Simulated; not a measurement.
Values are calculated unless marked as measured or tabulated.
Fractional charge and spin in the 6p shell of californium: the spin-up occupation runs from 2 to 3 and the spin-down occupation from 2 to 3; the fullest corner is Cf2+, [Hg] 5f(up 5, down 5) 6p(up 3, down 3). Code: a radial shooting solver on a logarithmic mesh with Libxc functionals. Model: scalar-relativistic Kohn-Sham, PBEsol, spin-polarised, spherical densities, finite nucleus; Fermi nuclear charge, rms radius of each element as measured or else 0.836 A^(1/3) + 0.57 fm. Energy (eV) minus the two flat planes that join the four corners (they meet along the diagonal where the two added fractions sum to one electron); zero is where a piecewise linear energy would lie.

\begin{tabular}{lrrr}
down \ up & 2 & 2.5 & 3 \\ \hline
2 & 0.000 & -1.566 & 0.000 \\
2.5 & -1.566 & 0.182 & -1.482 \\
3 & 0.000 & -1.482 & 0.000 \\
\end{tabular}

Corners above the fullest one (they belong to Cf3+ and the next ion): (up 3, down 2) 44.331 eV, (up 2, down 3) 44.331 eV, (up 2, down 2) 101.59 eV. With half an added electron in each spin the energy lies 0.182 eV from the planes, and with half an added electron in spin up alone -1.566 eV. The planes are only a guide here: the flat-plane condition holds for ground states with one frontier orbital, while this shell lies below other occupied shells, so the corners above the fullest one are inner-hole states and not the ground states of those ions.

Cost: 6 timed runs behind this needed 0.44 to 0.47 s of wall time each (median 0.45 s), on one thread (processor not recorded).
